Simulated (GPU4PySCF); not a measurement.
Al2(mu-NH2)2(OMe)4 (C₄H₁₆Al₂N₂O₄), SMILES [Al]([O]C)([NH2])[O]C.C[O][Al]([NH2])[O]C (of the two monomers; the molecule is their bridged dimer), neutral, multiplicity 1.

Geometry optimised at B3LYP-D3(BJ)/def2-TZVP. The isomer is the one that the SMILES or the coordinates give; other isomers of the formula were not compared. One conformer was computed; it need not be the lowest.

Two levels are set side by side: PBE/def2-TZVPD (GPU4PySCF) and CAM-B3LYP/def2-TZVPD (GPU4PySCF). Same geometry, gas phase. Differences are taken from unrounded values.

```csv
quantity,PBE
orbital gap (eV),4.80
highest occupied level (eV),-5.87
lowest empty level (eV),-1.07
mean polarisability (bohr³),134.2
```

**Question.** These are the PBE values. What does CAM-B3LYP give? (Estimate from the structure and the level; the computed values follow.)

**Answer.** 
```tsv
quantity	CAM-B3LYP	PBE minus CAM-B3LYP
orbital gap (eV)	9.08	-4.28
highest occupied level (eV)	-8.86	2.99
lowest empty level (eV)	0.22	-1.29
mean polarisability (bohr³)	124.1	10.1
```

Without exact exchange PBE keeps part of each electron's self-repulsion, which lifts occupied levels and narrows the gap. PBE's more diffuse valence density responds more strongly to a field. Differences between two approximate levels are no errors against the true value.
